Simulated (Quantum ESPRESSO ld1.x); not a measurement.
Task: The mean radii <r> (bohr) of the occupied orbitals of an atom or ion are listed with their occupations. All-electron calculation, Dirac Kohn-Sham, relativistic LDA (MacDonald-Vosko exchange, VWN5 correlation), spin-unpolarised, spherical densities, point nucleus. Program: ld1.x of Quantum ESPRESSO 7.5.

| orbital | occ. | <r> |
|---|---|---|
| 1s1/2 | 2 | 0.01416 |
| 2s1/2 | 2 | 0.05869 |
| 2p1/2 | 2 | 0.04768 |
| 2p3/2 | 4 | 0.05759 |
| 3s1/2 | 2 | 0.1526 |
| 3p1/2 | 2 | 0.1435 |
| 3p3/2 | 4 | 0.1614 |
| 3d3/2 | 4 | 0.1393 |
| 3d5/2 | 6 | 0.1446 |
| 4s1/2 | 2 | 0.3326 |
| 4p1/2 | 2 | 0.3313 |
| 4p3/2 | 4 | 0.3673 |
| 4d3/2 | 4 | 0.3649 |
| 4d5/2 | 6 | 0.3758 |
| 4f5/2 | 6 | 0.3677 |
| 4f7/2 | 8 | 0.3732 |
| 5s1/2 | 2 | 0.6991 |
| 5p1/2 | 2 | 0.7296 |
| 5p3/2 | 4 | 0.8087 |
| 5d3/2 | 4 | 0.9123 |
| 5d5/2 | 6 | 0.9403 |
| 6p1/2 | 2 | 1.663 |
| 6p3/2 | 4 | 1.850 |
| 5f5/2 | 1 | 1.417 |
| 7s1/2 | 2 | 3.193 |

Name the element and its charge. Open shells, if any, fill j = l - 1/2 first.

Result: Z = 90, thorium, charge +3: Th3+ in [Xe] 4f14 5d10 5f1 6p6 7s2. The 1s radius gives Z: for a bare nucleus <r> = (2 gamma + 1)/(2Z) with gamma = sqrt(1 - (Z/c)^2), 0.01393 bohr for Z = 90, and screening makes it slightly larger (0.01416 here). The occupations add up to 87, and the charge is Z minus that.

The run behind this took 0.86 s of wall time on one thread (processor not recorded).
